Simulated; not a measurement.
`CSBO` + `BC[SiH2]S` → `BC[SiH2]BO` + `CSS`  (formal exchange of groups at a B–S bond)

Computed with an electronic-structure code on PBE0-D4/def2-TZVP structures; ΔE is electronic, products minus reactants. CCSD(T)/CBS is the MP2 limit (def2-TZVPP, def2-QZVPP) plus CCSD(T) − MP2 in def2-TZVPP, frozen cores. DFT in def2-TZVPP. One conformer a species, not always the lowest.

`CSBO`:

Z-matrix (Å, degrees):
```
C
S 1 1.810
H 1 1.089 2 110.2
H 1 1.089 2 109.3 3 120.3
H 1 1.089 2 109.3 3 -120.3
B 2 1.792 1 102.3 3 0.2
O 6 1.356 2 117.9 1 180.0
H 6 1.201 2 120.0 1 -0.0
H 7 0.959 6 113.0 2 -180.0
```

`BC[SiH2]S`:

```xyz
11

B     1.365   -1.242   -0.347
C     0.507   -0.017   -0.692
Si   -0.827    0.152    0.635
S    -2.229    1.694    0.153
H     1.078   -2.325   -0.769
H     2.295   -1.147    0.401
H    -0.052   -0.095   -1.629
H     1.045    0.936   -0.646
H    -0.192    0.424    1.950
H    -1.662   -1.070    0.725
H    -1.328    2.690    0.220
```

`BC[SiH2]BO`:

Cartesian coordinates in Å:
```
B 0.255 -2.145 -0.109
C -0.078 -0.955 -1.007
Si -0.736 0.122 0.434
B 0.126 1.954 0.494
O 1.173 2.186 -0.326
H 1.335 -2.239 0.403
H -0.584 -2.958 0.162
H -0.907 -1.071 -1.706
H 0.756 -0.412 -1.452
H -2.222 0.193 0.379
H -0.416 -0.563 1.731
H -0.254 2.823 1.236
H 1.551 3.066 -0.237
```

`CSS`:

Cartesian coordinates in Å:
```
C -0.421 -0.868 -0.099
S 0.279 0.460 -1.097
S 1.400 1.501 0.248
H -1.115 -0.477 0.645
H 0.367 -1.445 0.384
H -0.965 -1.512 -0.795
H 0.455 2.342 0.714
```

```json
{"level": "PBE", "ΔE (kJ/mol)": "167.1"}
{"level": "r2SCAN", "ΔE (kJ/mol)": "182.3"}
```

Question: What does CCSD(T)/CBS give? (Best estimate.)

Answer: the program gave: +183.6 kJ/mol. The listed levels differ from it by -16.5, -1.3 kJ/mol.

Largest T1 diagnostic among the species: 0.014.

From PBE to PBE0 (25 % exact exchange), in def2-TZVPP and without D4, ΔE moves by +9.8 kJ/mol.

CCSD(T)/CBS has its own doubt, a few kJ/mol and more with outer-core shells, so smaller differences from it don't rank the levels.

Wall-clock times of runs on species here (7 to 13 atoms): PBE0-D4/def2-TZVPP single point (4 runs), 2.2 to 4.7 s each on 2 to 4 threads; MP2/def2-QZVPP single point (4 runs), 11 to 33 s each on 2 to 4 threads; PBE0-D4/def2-TZVP relaxation (4 runs), 13 to 72 s each on 2 to 4 threads; PBE0-D4/def2-TZVP vibrational analysis (3 runs), 57 s to 3.4 min each on 2 threads; CCSD(T)/def2-TZVPP single point (4 runs), 23 s to 8.1 min each on 2 to 4 threads. They ran on Arm Neoverse V1 or Arm Neoverse V2 (where recorded). Some hosts were shared, and the program was a development build.
